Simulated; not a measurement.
C₂H₂N₂O₂Si, SMILES `O=C=N[SiH2]N=C=O`. The species carries charge 0 and has multiplicity 1.

Cartesian coordinates in Å:
```
O -1.6680 -2.0874 -2.1067
C -1.4385 -1.2533 -1.3302
N -1.2335 -0.3901 -0.5314
Si -0.5386 0.7150 0.5566
N 1.1463 0.5045 0.6248
C 2.2737 0.1443 0.4677
O 3.3805 -0.1855 0.3355
H -1.0983 0.4692 1.8993
H -0.8237 2.0833 0.0844
```

(1) List the harmonic frequencies (cm⁻¹, unscaled) at PBE0-D4/def2-TZVP. (Best estimate.)

## Answers

(1) Computed: 21i, 18, 20, 37, 296, 585, 630, 630, 632, 649, 662, 670, 750, 910, 966, 1531, 1533, 2276, 2276, 2406, 2452.

Wall-clock time of a run on this molecule: PBE0-D4/def2-TZVP vibrational analysis, 4.2 min. It ran on 4 threads of Arm Neoverse N1. Shared host; development build.
